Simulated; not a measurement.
Q: No I, configuration [Rn] 5f14 7s1 6d1 (not the ground configuration). All-electron calculation, scalar-relativistic Kohn-Sham, PBE, spin-polarised, spherical densities, point nucleus; open shells are filled with parallel spins first (spin-orbit coupling, left out, can overturn this in heavy ions). Program: a radial shooting solver on a logarithmic mesh with Libxc functionals. Some entries of the table are withheld. Estimate them.

orbital,occ.,eigenvalue (hartree),r(max) (bohr)
1s up,1,-5529.874,0.006595
1s down,1,-5529.874,0.006595
2s up,1,-1077.308,0.04071
2s down,1,-1077.308,0.04071
2p up,3,-854.5474,0.03613
2p down,3,-854.5471,0.03613
3s down,1,-280.4722,0.1163
3s up,1,-280.4721,0.1163
3p down,3,-220.1461,0.1221
3p up,3,-220.1459,0.1221
3d down,5,-176.6534,0.1004
3d up,5,-176.6534,0.1004
4s up,1,-75.45579,0.2580
4s down,1,-75.45567,0.2580
4p up,3,-55.87876,0.2815
4p down,3,-55.87860,0.2815
4d up,5,-39.30107,0.2840
4d down,5,-39.30088,0.2840
4f up,7,-22.75281,0.2421
4f down,7,-22.75274,0.2421
5s down,1,-17.42089,0.5227
5s up,1,-17.42074,0.5227
5p down,3,-11.11832,0.5885
5p up,3,-11.11796,0.5885
5d down,5,-5.39126,0.6544
5d up,5,-5.39096,0.6544
6s up,1,-2.35953,1.094
6s down,1,-2.35616,1.094
6p up,3,(1),1.354
6p down,3,(2),1.351
5f up,7,-0.22052,0.7847
5f down,7,-0.21732,0.7843
7s up,1,-0.17747,3.094
7s down,0,-0.13449,3.061
7p up,0,-0.04755,4.857
6d up,1,-0.03113,2.548

A: 
(1) 6p up eigenvalue (hartree): -0.95314
(2) 6p down eigenvalue (hartree): -0.94187

Run time: the run behind this took 0.67 s of wall time on one thread (processor not recorded).
